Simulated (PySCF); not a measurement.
CH4ClFOSi2, SMILES O=C([SiH2]F)[SiH2]Cl. Heavy atoms are numbered as in [O:1]=[C:2]([SiH2:3][F:4])[SiH2:5][Cl:6]. Hydrogens are named by the atom that carries them.

Geometry: PBE0-D3(BJ)/def2-SVP. This is a generated structure with no PubChem entry under its InChIKey; it may be hypothetical. The values are those of a single conformer.

Method: HF/def2-TZVP in PySCF.

ESP charges are fitted to the potential on shells at 1.4 to 2.0 van der Waals radii. Atomic charges (e), one atom of each kind:

| atom | Löwdin | meta-Löwdin | ESP fit | Mulliken | IAO |
|---|---|---|---|---|---|
| O1 | 0.08 | -0.43 | -0.46 | -0.37 | -0.43 |
| C2 | -0.49 | -0.05 | 0.33 | -0.02 | -0.14 |
| Si3 (SiH2) | 0.35 | 1.06 | 0.56 | 0.69 | 1.22 |
| F4 | -0.08 | -0.56 | -0.31 | -0.42 | -0.59 |
| Si5 (SiH2) | 0.11 | 0.80 | 0.26 | 0.54 | 0.94 |
| Cl6 | 0.19 | -0.33 | -0.17 | -0.31 | -0.36 |
| H on Si3 | -0.05 | -0.13 | -0.09 | -0.03 | -0.17 |
| H on Si5 | -0.04 | -0.11 | -0.02 | -0.01 | -0.15 |

Computed Mayer and Wiberg (Löwdin basis) orders of the bonds:
```tsv
bond	Mayer	Wiberg
O1–C2	1.86	2.71
C2–Si3	0.90	1.03
Si3–F4	0.94	1.60
C2–Si5	0.90	1.05
Si5–Cl6	1.05	1.76
```
